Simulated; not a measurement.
Results of a calculation; reference values are marked as such.
Problem. The mean radii <r> (bohr) of the occupied orbitals of an atom or ion are listed with their occupations. Code: a radial shooting solver on a logarithmic mesh with Libxc functionals. Model: scalar-relativistic Kohn-Sham, SCAN, spin-polarised, spherical densities, finite nucleus; meta-GGA in the generalised Kohn-Sham scheme; Fermi nuclear charge, rms radius of each element as measured or else 0.836 A^(1/3) + 0.57 fm.

| orbital | occ. | <r> |
|---|---|---|
| 1s down | 1 | 0.01069 |
| 1s up | 1 | 0.01069 |
| 2s up | 1 | 0.04481 |
| 2s down | 1 | 0.04481 |
| 2p up | 3 | 0.04411 |
| 2p down | 3 | 0.04411 |
| 3s up | 1 | 0.1164 |
| 3s down | 1 | 0.1164 |
| 3p up | 3 | 0.1246 |
| 3p down | 3 | 0.1246 |
| 3d up | 5 | 0.1146 |
| 3d down | 5 | 0.1146 |
| 4s up | 1 | 0.2488 |
| 4s down | 1 | 0.2488 |
| 4p up | 3 | 0.2754 |
| 4p down | 3 | 0.2754 |
| 4d up | 5 | 0.2845 |
| 4d down | 5 | 0.2844 |
| 4f up | 7 | 0.2719 |
| 4f down | 7 | 0.2719 |
| 5s up | 1 | 0.4969 |
| 5s down | 1 | 0.4963 |
| 5p up | 3 | 0.5672 |
| 5p down | 3 | 0.5668 |
| 5d up | 5 | 0.6419 |
| 5d down | 5 | 0.6421 |
| 6s up | 1 | 1.018 |
| 6s down | 1 | 1.021 |
| 5f up | 7 | 0.7852 |
| 5f down | 5 | 0.7881 |
| 6p up | 3 | 1.220 |
| 6p down | 3 | 1.221 |

Name the element and its charge. Open shells, if any, are filled with parallel spins first.

Solution. Z = 107, bohrium, charge +9: Bh9+ in [Rn] 5f12. The 1s radius gives Z: for a bare nucleus <r> = (2 gamma + 1)/(2Z) with gamma = sqrt(1 - (Z/c)^2), 0.01051 bohr for Z = 107, and screening makes it slightly larger (0.01069 here). The occupations add up to 98, and the charge is Z minus that.

The calculation behind this took 0.39 s of wall time on one thread (processor not recorded).
